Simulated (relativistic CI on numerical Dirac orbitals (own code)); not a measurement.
**Pa LXX: q coefficients and field-shift factors**

These numbers are calculated, not measured: Dirac-Coulomb-Breit CI, KLI orbitals optimised for each configuration, derivatives by finite differences, unscaled Slater integrals, QED left out (own radial code, finite nucleus).

Configurations in the expansion (outside the closed core [Ne] 3s2): 3p⁶3d⁴, 3p⁵3d⁵, 3p⁴3d⁶, 3p⁶3d³4p, 3p⁶3d²4s², 3p⁶3d²4s4p. Levels of other configurations are missing.

With x = (α/α₀)² − 1 an excitation energy changes as ω = ω₀ + qx; K = 2q/ω₀ is the relative enhancement. Terms are leading LS components, so labels can repeat. The field-shift factor is F = δν/δ⟨r²⟩ for the transition from the lowest level.

Lowest level 3p⁶3d⁴ ³P0.

```csv
Level,ω₀ (cm⁻¹),q (cm⁻¹),F (GHz/fm²)
3p⁶3d⁴ ⁵D1,1459541,1.598e+06,103
3p⁶3d⁴ ³F4,1576560,1.569e+06,104
3p⁶3d⁴ ⁵D2,1630766,1.6e+06,106
3p⁶3d⁴ ³F3,1663000,1.595e+06,106
3p⁶3d⁴ ⁵D2,3003560,3.184e+06,207
3p⁶3d⁴ ⁵D0,3012521,3.201e+06,208
3p⁶3d⁴ ³H4,3034440,3.176e+06,208
3p⁶3d⁴ ⁵D3,3063014,3.19e+06,208
3p⁶3d⁴ ³H5,3085993,3.156e+06,208
3p⁶3d⁴ ¹I6,3109576,3.138e+06,208
3p⁶3d⁴ ³D1,3165299,3.201e+06,210
3p⁶3d⁴ ³F3,3179686,3.172e+06,210
3p⁶3d⁴ ³G4,3187414,3.167e+06,210
```

At this charge energies of transitions that change n are usually good to better than 1 %, and those within a shell (Δn = 0) to a few per cent.

Q: Which transition from the lowest level has the largest |K|?

A: 3p⁶3d⁴ ⁵D1 at 1459541 cm⁻¹, K = 2.19.
